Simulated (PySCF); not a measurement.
Calculation: PySCF 2.14.0 with PBE-D3(BJ)/def2-TZVP // PBE0-D4/def2-TZVP. Isolated molecules, 0 K electronic values unless said otherwise. One relaxed conformer stands for a flexible species; it need not be the lowest. Excitations are Tamm–Dancoff values on a coarser integration grid. The basis has no diffuse functions, so Rydberg states are missing or too high.

Reference species (SMILES): `CCBO` (C–C–B–O torsion 0°, C–B–O–H torsion 0°) (neutral, multiplicity 1).

| Item | Value |
|---|---|
| T1 excitation (TDA) | 5.80 eV |
| S1 excitation (TDA) | 6.34 eV |

Changed species: `CB(C)O` (C–B–O–H torsion 2°).

Q: Give the shifts of the T1 excitation (TDA) and S1 excitation (TDA).

A: the T1 excitation (TDA) increases by 0.49 eV, to 6.29 eV; the S1 excitation (TDA) rises by 0.48 eV, to 6.82 eV.
